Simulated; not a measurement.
Two isomers of C2H8OSi2: A = `COC1[SiH2][SiH2]1`, B = `C1C[SiH2][SiH2]O1`.

Isolated molecules relaxed with PBE0-D4/def2-TZVP; ΔE leaves out vibrations. CBS: MP2 limit from def2 TZ/QZ plus the TZ coupled-cluster correction, frozen cores. DFT in def2-TZVPP. B3LYP here is the variant with VWN-RPA as its local correlation; programs differ in this. One conformer a species, not always the lowest.

(1) Which isomer does CCSD(T)/CBS put lower? Give the gap. (Estimate.)

(2) Give E(B) − E(A) in kJ/mol with B3LYP, HF/def2-TZVPP, B2PLYP, LDA (SPW92), PBE-D4, MP2/def2-TZVPP, ωB97M-V. (Best estimate.)

(3) Does the order hold for the free energy at 298.15 K (harmonic terms from PBE0-D4)? (Estimate.)

Largest T1 diagnostic: 0.013.

Answers

(1) The program gave: B, by 283.9 kJ/mol.

(2) The program gave: B3LYP -271.0, HF/def2-TZVPP -302.7, B2PLYP -279.6, LDA (SPW92) -261.1, PBE-D4 -257.1, MP2/def2-TZVPP -289.5, ωB97M-V -279.6. None reverses the order clearly.

(3) The calculation gave: Yes: G(B) − G(A) = -272.3 kJ/mol, for one conformer each.

The D4 term adds −4.5 kJ/mol with B3LYP and −2.1 kJ/mol with PBE0; it sums over pairs of atoms, weighted by their polarisabilities, and B3LYP, whose exchange is more repulsive, gets the larger term. From r2SCAN to r2SCAN0 (25 % exact exchange), in def2-TZVPP and without D4, E(B) − E(A) moves by −9.4 kJ/mol.

Wall-clock times of runs on species here (13 atoms): PBE-D4/def2-TZVPP single point (2 runs), 3 to 3.1 s each; B97M-V/def2-TZVPP single point (2 runs), 7.5 to 12 s each; PBE0-D4/def2-TZVP relaxation (2 runs), 27 to 33 s each; CCSD(T)/def2-TZVPP single point (2 runs), 3.6 min each. They ran on 4 threads of Arm Neoverse V1 or Intel Xeon 6975P-C. The hosts were shared with other jobs. The program was a development build.
